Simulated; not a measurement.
```yaml
crystal:
  periodic: [false, false, false]
  atoms:
    - {symbol: N, position_ang: [-0.159286, 1.390267, 1.032635]}
    - {symbol: Si, position_ang: [-0.181697, -0.071638, 0.208164]}
    - {symbol: O, position_ang: [-0.531770, -1.186031, 1.344348]}
    - {symbol: C, position_ang: [0.627611, -0.467844, -1.346567]}
    - {symbol: O, position_ang: [-0.847766, -0.112336, -1.284385]}
    - {symbol: H, position_ang: [-0.145900, 1.444767, 2.035273]}
    - {symbol: H, position_ang: [-0.164230, 2.282142, 0.572417]}
    - {symbol: H, position_ang: [-0.482430, -2.105869, 1.081062]}
    - {symbol: H, position_ang: [0.780571, -1.484029, -1.708266]}
    - {symbol: H, position_ang: [1.188095, 0.259374, -1.931782]}
basis:
  gaussian: {orbitals: cc-pVDZ, fitting: {mean_field: cc-pVTZ-jkfit}}
hamiltonian: {xc: {name: HF}}
correlation: {method: mp2, frozen_orbitals: {N: 9}}
```

```sh
$ dft run in.yaml --threads 4 --pin off --events-out ev --progress --plain --max-ram 10444MiB
```

It prints (some lines left out):

```
Functional definition: HF
Error: "frozen_orbitals" has no count for Si
```

**Question.** Something in this input is off. What?

**Answer.** Frozen orbitals are typed for one element alone, and the program wants a count for each. The input was rejected before any iteration.
